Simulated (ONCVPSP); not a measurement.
**What one change does to a pseudopotential (Am (Z = 95), ONCV)**

| Property | Result |
| --- | --- |
| Element | americium (Am) |
| Generator | ONCVPSP 4.0.1 |
| Type | optimised norm-conserving Vanderbilt (ONCV) |
| Functional | PBE |
| Relativity | fully relativistic |
| Frozen core | [Xe] 4f14 |
| Valence charge | 27 |
| Reference configuration | 5d10 5f6 6s2 6p6 6d1 7s2 |
| Partial waves | 6s+7s: rc 2.65 bohr, ncon 3, nbas 7, qcut 4.2 1/bohr, 2 projectors; 6p: rc 2.60 bohr, ncon 3, nbas 6, qcut 6.2 1/bohr, 1 projector; 5d+6d: rc 1.15 bohr, ncon 4, nbas 8, qcut 12.9 1/bohr, 2 projectors; 5f: rc 1.05 bohr, ncon 4, nbas 7, qcut 11.9 1/bohr, 1 projector |
| Local potential | polynomial inside 1.05 bohr (lpopt 5, dvloc0 4 Ha) |
| Core correction | none |

Open shells are filled in proportion to 2j + 1.

Change: f: qcut 11.3.

Cutoffs: the cutoffs (Ha) at which the residual kinetic energy of the hardest occupied pseudo-wave falls to 1 and 0.1 mHa per electron; they do not see the model core or the augmentation charge, which bear on the density cutoff. Errors are all-electron minus pseudo energies relative to the spin-unpolarised reference configuration.

What does the change do?

The potential gets harder (69 Ha and 158 Ha → 83 Ha and 170 Ha); both files keep a bound ghost (p, s); the errors of the 4 common tests hardly move.

| quantity | base | changed |
| --- | --- | --- |
| cutoff, loose | 69 Ha | 83 Ha |
| cutoff, tight | 158 Ha | 170 Ha |
| loose cutoff by channel | s 3.9 Ha, p 9.7 Ha, d 53 Ha, f 69 Ha | s 3.9 Ha, p 9.7 Ha, d 53 Ha, f 83 Ha |
| bound ghosts | s, p3/2, p1/2 | s, p3/2, p1/2 |
| GHOST(+) flags under 300 eV | none | none |
| error for 5d10 5f7 6s2 6p6 6d0 7s2, meV [ΔE -2.44 eV] | +10 | +10 |
| error for 5d10 5f7 6s2 6p6 6d0 7s1, meV [ΔE 3.97 eV] | +24 | +24 |
| error for 5d10 5f7 6s2 6p6 6d0 7s0, meV [ΔE 15.86 eV] | +44 | +44 |
| error for 5d10 5f7 6s2 6p6 6d0 7s1.5, meV [ΔE 0.12 eV] | +17 | +17 |
| s: phases at 2.69 bohr within 0.05 rad from the reference energy up to (Ha; the scan ends near 5) | 2.2 | 2.2 |
| p3/2: phases at 2.64 bohr within 0.05 rad from the reference energy up to (Ha; the scan ends near 5) | 0.4 | 0.4 |
| p1/2: phases at 2.64 bohr within 0.05 rad from the reference energy up to (Ha; the scan ends near 5) | 0.3 | 0.3 |
| d5/2: phases at 1.17 bohr within 0.05 rad from the reference energy up to (Ha; the scan ends near 5) | to the end of the scan | to the end of the scan |
| d3/2: phases at 1.17 bohr within 0.05 rad from the reference energy up to (Ha; the scan ends near 5) | to the end of the scan | to the end of the scan |
| f7/2: phases at 1.07 bohr within 0.05 rad from the reference energy up to (Ha; the scan ends near 5) | to the end of the scan | to the end of the scan |
| f5/2: phases at 1.07 bohr within 0.05 rad from the reference energy up to (Ha; the scan ends near 5) | to the end of the scan | to the end of the scan |

 A true bound ghost makes a file unfit for plane-wave use even where its test errors are small: the radial tests pick states by their node count and pass the ghost by.

The phases are scanned on a grid, which can step over a narrow ghost, so a range of agreement may be shorter than given.

Run times: two timed runs behind this took 8.2 s of wall time each, on one thread (processor not recorded).
